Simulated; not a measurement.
Consider the redistribution: `[CH3][Zr]([CH3])([F])[F]` + `C[N](C)[GeH3]` → `C[N](C)[Zr]([CH3])([CH3])[F]` + `[F][GeH3]`.

Computed with an electronic-structure code on PBE0-D4/def2-TZVP structures; ΔE is electronic, products minus reactants. CBS: MP2 limit from def2 TZ/QZ plus the TZ coupled-cluster correction, frozen cores. Functionals use def2-TZVPP. B3LYP here is the variant with VWN-RPA as its local correlation; programs differ in this. HSE06 is defined as in plane-wave codes. def2 core potentials past Kr. For Ge, Zr outer-core shells are correlated without core-valence functions, which leaves a few kJ/mol of doubt a bond. Scalar relativity is left out up to krypton. Each species was taken in one conformer, which may not be the lowest.

```json
{"level": "B97M-V", "ΔE (kJ/mol)": "56.0"}
{"level": "PBE0-D4", "ΔE (kJ/mol)": "56.2"}
{"level": "B3LYP-D4", "ΔE (kJ/mol)": "53.3"}
{"level": "PBE0", "ΔE (kJ/mol)": "59.3"}
{"level": "HSE06", "ΔE (kJ/mol)": "59.0"}
{"level": "HF/def2-SVP", "ΔE (kJ/mol)": "63.1"}
{"level": "CCSD/def2-SVP", "ΔE (kJ/mol)": "54.9"}
{"level": "CCSD/def2-TZVPP", "ΔE (kJ/mol)": "51.2"}
```

Q: What does CCSD(T)/CBS give? (Estimate.)

A: The calculation gave: +55.4 kJ/mol. The listed levels differ from it by 0.6, 0.8, -2.1, 3.9, 3.6, 7.7, -0.5, -4.2 kJ/mol.

Largest T1 diagnostic among the species: 0.016.

In def2-TZVPP, CCSD(T) changes the Hartree–Fock value by −9.9 kJ/mol (the triples alone add −2.8 kJ/mol) and MP2 changes it by −12.0 kJ/mol. Leaving LDA and LC-ωPBE aside and taking each functional with its dispersion term where it has one, the values, not all of them listed here, spread over 7.4 kJ/mol, from BLYP-D4 to ωB97X-V.

CCSD(T)/CBS has its own doubt, a few kJ/mol and more with outer-core shells, so smaller differences from it don't rank the levels.

Wall times of runs on species here (5 to 19 atoms): BLYP-D4/def2-TZVPP single point (4 runs), 1.5 to 11 s each on 2 to 4 threads, plus one NVIDIA H100 GPU for one of the runs; CCSD(T)/def2-TZVPP single point (4 runs), 15 s to 5.3 min each on 2 to 4 threads, plus one NVIDIA H100 GPU for one of the runs. They ran on Arm Neoverse V1 or Arm Neoverse V2 (where recorded). Some hosts and some GPUs were shared, and the program was a development build.
